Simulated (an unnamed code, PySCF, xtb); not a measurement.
Constitutional and geometric isomers with formula H7FSi3. Gas-phase values, no solvent. One relaxed conformer stands for each flexible species; it need not be the lowest. Strings in code marks are SMILES.

Quantity: electronic energy of isomers of H7FSi3 relative to `F[SiH2][SiH2][SiH3]` (F–Si–Si–Si torsion 53°), in kJ/mol.

Level 1: PBE-D3(BJ)/def2-TZVP // PBE0-D4/def2-TZVP (PySCF)
Level 2: frozen-core MP2/cc-pVTZ // PBE0-D4/def2-TZVP (unnamed code)
Level 3: HF/cc-pVTZ // PBE0-D4/def2-TZVP (unnamed code)
Level 4: GFN2-xTB (xtb)

```
species                 level 1  level 2  level 3  level 4
----------------------  -------  -------  -------  -------
`F[SiH]([SiH3])[SiH3]`     7.46    11.25     9.57     3.62
```
